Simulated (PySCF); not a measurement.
CN, charge -1, singlet, geometry from GFN2-xTB (a state made from the parent by changing its charge). Base run: PySCF with CCSD/6-311G**.

Input for PySCF:
```python
from pyscf import gto, scf, cc

mol = gto.Mole()
mol.atom = '''
    C    -0.00000000   -0.00000000   -0.64624071
    N     0.00000000    0.00000000    0.55392061
'''
mol.basis = '6-311g**'
mol.charge = -1
mol.verbose = 4
mol.build()

mf = scf.RHF(mol)
mf.kernel()

mycc = cc.CCSD(mf)
mycc.kernel()
print('E(CCSD) = %.10f' % mycc.e_tot)
```

Each row names what was changed in the base input (with any setting that the change needs).

| change | ΔE vs base (kcal/mol) | MP2 correlation (Eh) | CC correlation without the perturbative part (Eh) | basis functions |
|---|---|---|---|---|
| base | 0.000 | -0.33292 | -0.33785 | 36 |
| cc.conv_tol = 1e-9 | 0.000 | -0.33292 | -0.33785 | 36 |
| cc.diis_space = 3 | 0.000 | -0.33292 | -0.33785 | 36 |
| frozen = 2 | 23.62 | -0.29627 | -0.30020 | 36 |
| cc.direct = True | 0.000 | -0.33292 | -0.33785 | 36 |
| frozen = 1 | 11.95 | -0.31422 | -0.31880 | 36 |
| cc.iterative_damping = 0.8 | 0.000 | -0.33292 | -0.33785 | 36 |
| method = mp2 | 3.09 | -0.33292 | - | 36 |
| method = cisd | 15.67 | - | - | 36 |
| cc.conv_tol = 1e-5 | 0.000 | -0.33292 | -0.33785 | 36 |
